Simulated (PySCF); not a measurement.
# Frontier levels across methods

CH8GeOSi.
Cartesian coordinates in Å at the PBE0-D3(BJ)/def2-SVP level; atoms count from 1:
```xyz
12
CH8GeOSi angstrom
C      2.3599    0.2800    0.2723
O      0.9655    0.4126    0.2562
Si    -0.0694   -0.8265   -0.1623
Ge    -2.2686    0.0612   -0.0829
H      2.7630    0.0231   -0.7252
H      2.6950   -0.4959    0.9858
H      2.8032    1.2388    0.5811
H      0.2496   -1.3313   -1.5390
H      0.0801   -1.9820    0.7828
H     -3.2846   -1.0298   -0.4752
H     -2.4161    1.2346   -1.0681
H     -2.6161    0.5597    1.3311
```

Basis pcSseg-2 throughout (PySCF), one geometry. One conformer (not necessarily the lowest) at the PBE0-D3(BJ)/def2-SVP geometry, without solvent, vibrations or thermal averaging. The calculation is non-relativistic, for germanium too.

Task: How do the orbital energies, the gap and the dipole change with the method?

Result: 
| method | kind | HOMO (eV) | LUMO (eV) | gap (eV) | μ (D) | SCF cycles |
| --- | --- | --- | --- | --- | --- | --- |
| BLYP | GGA | -6.62 | -0.90 | 5.72 | 1.14 | 14 |
| OPBE | GGA | -6.65 | -0.86 | 5.79 | 1.02 | 13 |
| PBE | GGA | -6.69 | -1.06 | 5.63 | 1.08 | 14 |
| B97-D | GGA | -6.74 | -0.89 | 5.84 | 1.14 | 13 |
| LDA | LDA | -6.77 | -1.28 | 5.49 | 1.10 | 14 |
| KT2 | GGA | -6.80 | -1.19 | 5.61 | 1.04 | 13 |
| BP86 | GGA | -6.80 | -1.09 | 5.72 | 1.11 | 13 |
| KT3 | GGA | -6.84 | -1.06 | 5.78 | 1.04 | 13 |
| B97-2 | global hybrid | -7.87 | -0.19 | 7.67 | 1.15 | 12 |
| B3LYP | global hybrid | -7.90 | -0.40 | 7.49 | 1.19 | 12 |
| PBE0 | global hybrid | -8.10 | -0.22 | 7.88 | 1.14 | 11 |
| mPW1PW91 | global hybrid | -8.13 | -0.20 | 7.93 | 1.15 | 11 |
| BHandHLYP | global hybrid | -9.14 | 0.63 | 9.77 | 1.25 | 10 |
| CAM-B3LYP | range-separated hybrid | -9.38 | 0.76 | 10.14 | 1.23 | 11 |
| wB97X-D | range-separated hybrid | -9.89 | 1.52 | 11.41 | 1.19 | 12 |
| LC-wPBE | range-separated hybrid | -10.67 | 1.89 | 12.56 | 1.23 | 12 |
| HF | Hartree–Fock | -10.76 | 2.56 | 13.33 | 1.34 | 10 |

The HOMO spans 4.15 eV, from BLYP down to HF, and the gap runs from 5.49 eV (LDA) to 13.33 eV (HF). Over the methods BLYP (0 %), OPBE (0 %), PBE (0 %), B97-D (0 %), LDA (0 %), KT2 (0 %), BP86 (0 %), KT3 (0 %), B97-2 (21 %), B3LYP (20 %), PBE0 (25 %), mPW1PW91 (25 %), BHandHLYP (50 %), HF (100 %), a straight line through the gap against the share of exact exchange rises by 0.78 eV for each 10 % (correlation coefficient 0.997). The dipole ranges from 1.02 D (OPBE) to 1.34 D (HF). This basis has no diffuse functions.

Time and hardware: 17 timed runs behind this (inputs of 12 atoms) needed 23 to 67 s of wall time each (median 47 s), on one thread of Arm Neoverse V1. Among them: HF/pcSseg-2 NMR shielding, 23 s; mPW1PW91/pcSseg-2 NMR shielding, 41 s; LDA/pcSseg-2 NMR shielding, 43 s; KT2/pcSseg-2 NMR shielding, 48 s; PBE/pcSseg-2 NMR shielding, 49 s; LC-wPBE/pcSseg-2 NMR shielding, 67 s. The times give a sense of scale, and aren't a controlled comparison. The hosts were shared with other jobs, which can slow a run.
